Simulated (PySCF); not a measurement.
The isolated species Cu(SMe2)(SeMe), `C[Se][Cu]<-[S](C)C` is ionised with synchrotron light (hν = 1100.0 eV). Calculated photoelectron kinetic energies of its computed core levels, recoil neglected:

| line | kinetic energy (eV) |
| --- | --- |
| 1 | 810.22 |
| 2 | 808.28 |
| 3 | 162.54 |
| 4 | 141.89 |

Computed, not measured: delta-SCF UKS SCAN, pcX-2 on the ionised atom (unc-x2c-TZVPall on a metal), pcseg-1 elsewhere, spin-free X2C (PySCF).

**Question.** Convert to binding energies and name the level and atom behind each line. Bonds: Cu1–S2, Cu1–Se11, S2–C3, S2–C4, Se11–C12. Hydrogens: H5, H6, H7 on C3; H8, H9, H10 on C4; H13, H14, H15 on C12.

**Answer.** Against the vacuum level, binding energy = hν − kinetic energy.

```
line  binding energy (eV)     level  atoms                  environment
   1               289.78      C 1s    C12  carbon bonded to Se and 3 H
   2               291.72      C 1s  C3/C4   carbon bonded to S and 3 H
   3               937.46  Cu 2p3/2    Cu1    copper bonded to S and Se
   4               958.11  Cu 2p1/2    Cu1    copper bonded to S and Se
```

Out of reach at this photon energy: S 1s (2478.3 eV).

Lowest listed C 1s: C12, bonded to Se and 3 H. Highest, 1.94 eV above it: C3/C4, bonded to S and 3 H.

**Question.** Which photon energy gives electrons from Cu 2p3/2 of Cu1 a kinetic energy of 20 eV, and what is their de Broglie wavelength?

**Answer.** hν = 937.46 + 20 = 957.46 eV, recoil neglected; λ = 12.264 Å/√(E/eV) = 2.74 Å.

Other core shells, valence and Auger electrons aren't listed. The first atom of each set that the bonding makes equivalent was ionised and stands for the set. Not every level is listed. Spin contamination (⟨S²⟩ against 0.75 for a pure doublet) is marked for C 1s of C3/C4 (0.88), which makes this value less certain. The 2p values aren't plain energy differences: one relaxed spin-free 2p hole is combined with a matrix within the shell (ground-state 2p orbital-energy differences and spin–orbit coupling). 2p3/2, the mean of its two sublevels, lies a third of the splitting below the shell's mean and 2p1/2 two thirds above it; the statistical areas are 2:1. 2p1/2 minus 2p3/2 (ligand field included): Cu 20.66 eV. Satellites of the metal's 2p lines aren't described. No level of selenium is listed. Geometry: PBE0-D3(BJ)/def2-SVP; no solvent, vibrations or thermal averaging. Metal 2p energies of this one-determinant scheme are less reliable than its 1s energies.

Hardware: one thread, Arm Neoverse V1 (aarch64), shared host with 32 logical CPUs at a one-minute load of 24. Cost: 83 s, 0.80 GiB resident at most.
